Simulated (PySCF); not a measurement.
C₃H₃Cl₂F, SMILES Cl/C(=C(/C)Cl)F. Heavy atoms are numbered as in [CH3:1]/[C:2]([Cl:3])=[C:4](\[F:5])[Cl:6]. Hydrogens are named by the atom that carries them.

Coordinates come from a TPSSh-D3(BJ)/def2-SVP optimisation.

Computed with PySCF with M06-2X/def2-TZVP.

Atomic charges (e), one atom of each kind:

```
atom        IAO  Löwdin  meta-Löwdin
--------  -----  ------  -----------
C1 (CH3)  -0.42   -0.29        -0.33
C2        -0.06   -0.51        -0.03
Cl3       -0.01    0.40          ___
C4         0.24   -0.64          ___
F5        -0.26    0.19          ___
Cl6        0.02    0.43         0.00
H on C1    0.17    0.14         0.14
```

Task: What belongs in the gaps? (Estimate from the structure and the level; the computed values follow.)

Result: 
- Cl3, meta-Löwdin: -0.04
- C4, meta-Löwdin: 0.24
- F5, meta-Löwdin: -0.25

Task: Give the Mayer and Wiberg (Löwdin basis) orders of the bonds. (An estimate is asked for; the answer gives what the named calculation found.)

Result: 
```
bond    Mayer  Wiberg
------  -----  ------
C1–C2    0.93    1.30
C2–Cl3   1.14    1.65
C2–C4    1.78    1.94
C4–F5    1.05    1.75
C4–Cl6   1.23    1.76
```
